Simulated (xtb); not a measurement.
The xtb input:
```
$ xtb mol.xyz --gfn 1 --uhf 1 --gbsa methanol --json

# file mol.xyz
16

C      2.67089895     0.27907464     0.54348527
C      1.20011371     0.30757621     0.50808579
N      0.46020252     0.11512148    -0.46442955
C     -0.97187376     0.12602007    -0.51874427
C     -1.63073963     0.60929537     0.77610045
C     -1.44830959    -1.28057386    -0.88859991
H      3.03395996     1.25146731     0.87480620
H      3.11667404     0.04213878    -0.42794132
H      2.99203528    -0.46241733     1.27431708
H     -1.23507377     0.81140010    -1.33672356
H     -1.37126974    -0.06074407     1.59246370
H     -1.27917685     1.60789351     1.02416517
H     -2.71130215     0.63108521     0.66140221
H     -2.52409204    -1.28378324    -1.04326209
H     -0.95969168    -1.61410926    -1.80060655
H     -1.20401858    -1.97713582    -0.08957777
```

Question: Give the dipole moment at the level xtb 6.7.1 with GFN1-xTB with GBSA(methanol).

Answer: 0.53 D

Question: Estimate the Mulliken partial charges (not CM5) in atom order that GFN1-xTB with GBSA(methanol) returns for this input.

Answer: C1 -0.08, C2 0.07, N3 -0.31, C4 0.14, C5 -0.10, C6 -0.10, H7 0.05, H8 0.04, H9 0.04, H10 0.03, H11 0.04, H12 0.04, H13 0.04, H14 0.04, H15 0.04, H16 0.04

Question: What total energy does GFN1-xTB with GBSA(methanol) give?

Answer: -19.0782 Eh
